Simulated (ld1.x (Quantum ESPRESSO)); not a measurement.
# Building the TM potential for palladium (PBE, scalar-relativistic).

palladium, norm-conserving Troullier–Martins (Kleinman–Bylander form), made with ld1.x (Quantum ESPRESSO) 7.5 (PBE, scalar-relativistic). Core [Ar] 3d10, reference 4s2 4p6 4d9 5s0 5p0 (charge +1). Waves: 4s (bound): rc 0.95 bohr; 4d (bound): rc 1.60 bohr; 4p (bound): rc 1.25 bohr. Local part: the p channel. Core correction: none.

All-electron outer shells of the reference configuration (PBE, scalar-relativistic, ld1.x):

| shell | level (eV) | outermost node (bohr) | outermost maximum (bohr) |
| --- | --- | --- | --- |
| 3d | -336.91 | – | 0.28 |
| 4s | -96.68 | 0.45 | 0.85 |
| 4p | -62.47 | 0.46 | 0.91 |
| 4d | -14.61 | 0.45 | 1.09 |
| 5s | -11.04 | 1.14 | 2.45 |
| 5p | -6.25 | 1.29 | 3.15 |

What the tests gave:

```json
{
 "Cutoffs needed": "140 Ry and 260 Ry (the cutoffs (Ry, on a coarse ladder) from which the occupation-weighted sum of valence levels, in a spherical-Bessel basis at the reference potential, stays within 10 and 1 mRy of its value at 400 Ry)",
 "Ghost test": "no extra level below or beside the all-electron valence levels (s, d, p, f tested) (spherical-Bessel basis up to 400 Ry, 20 bohr box)",
 "Largest excitation error": "+100 meV (all-electron minus pseudo) for 4s2 4p6 4d8 5s1 5p0, out of 7 test configurations"
}
```

Generation and tests took about 1.9 s on one core of a shared server CPU.
